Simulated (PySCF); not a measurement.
How methods differ on the ionisation energy of Pu⁷¹⁺

Pu⁷¹⁺ [Ar] 3d5 [3d3/2^4 3d5/2^1, M_J = 5/2] → Pu⁷²⁺ [Ar] 3d4 [3d3/2^4, M_J = 0], as a difference of total energies. Calculation: PySCF 2.14, in an uncontracted even-tempered set (15 s from 26 bohr⁻², ratio 2.8; 13 p from 34 bohr⁻², ratio 2.8; 8 d from 34 bohr⁻², ratio 2.8; 3 f from 110 bohr⁻², ratio 3); the two-component X2C-1e Hamiltonian. Correlated levels: [Ne] frozen; the 72 highest virtual spinors dropped. "Screened" scales the spin-orbit matrix elements by Boettger's factors to mimic the two-electron term; Breit and QED terms are absent.

| method | ionisation energy (eV) |
| --- | --- |
| GHF (spin-free) | 8843.8 |
| GMP2 (spin-free) | 8843.8 |
| GHF (screened spin-orbit) | 8718.4 |
| GMP2 (screened spin-orbit) | 8718.2 |

Breit and QED terms and the two-electron picture change are absent.

The spin-free rows relax to the high-spin LS determinant and lack the spin-orbit shift.

The labels give the starting determinants; with spin-orbit coupling the two ends relaxed to ⟨J²⟩ = 8.75, ⟨L²⟩ = 7.30, ⟨S²⟩ = 2.66 and ⟨J²⟩ = 0.00, ⟨L²⟩ = 2.58, ⟨S²⟩ = 2.58.

For comparison: 8710 ± 60 eV (theoretical estimate listed by NIST; NIST Atomic Spectra Database, ionization energies).
